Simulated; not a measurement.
Reactions of C$_{2}$H$_{4}$Cl$_{2}$, SMILES `ClCCCl`.

Computed with an electronic-structure code on PBE0-D4/def2-TZVP structures; ΔE is electronic, products minus reactants. CCSD(T)/CBS is the MP2 limit (def2-TZVPP, def2-QZVPP) plus CCSD(T) − MP2 in def2-TZVPP, frozen cores. This one scheme is used for every species. DFT in def2-TZVPP. B3LYP here is the variant with VWN-RPA as its local correlation; programs differ in this. Elements past krypton have def2 core potentials. For I outer-core shells are correlated without core-valence functions, which leaves a few kJ/mol of doubt a bond. Each species was taken in one conformer, which may not be the lowest. Close contacts that the SMILES don't draw, and that count in the energies: Cl···Al 2.55 Å in `C[O][AlH][CH2]Cl`; Cl···Al 2.56 Å in `[AlH2][SiH]([SiH3])CCl`.

| reaction | B3LYP-D4 (kJ/mol) | ωB97M-V (kJ/mol) | CCSD(T)/CBS(def2) (kJ/mol) |
| --- | --- | --- | --- |
| `ClCCCl` + `C[O][AlH2]` → `C[O][AlH][CH2]Cl` + `CCl` | -32 | -34 | -31 |
| `ClCCCl` + `[AlH2][SiH2][SiH3]` → `[AlH2][SiH]([SiH3])CCl` + `CCl` | -34 | -39 | -34 |
| `ClCCCl` + HI → `ClCI` + `CCl` | 27 | 33 | 27 |
| `ClCCCl` + `CCO` → `CCOCCCl` + HCl | 10 | 10 | 12 |

Largest T1 diagnostic: 0.013, for `[AlH2][SiH2][SiH3]`.

Wall-clock times of runs on species here: PBE0-D4/def2-TZVP vibrational analysis (9 runs), 1.5 s to 3.1 min each. They ran on 2 to 4 threads of various AMD EPYC, Arm Neoverse and Intel Xeon processors (where recorded), plus one NVIDIA H100 GPU for one of the runs. Some shared hosts and GPUs; development build.
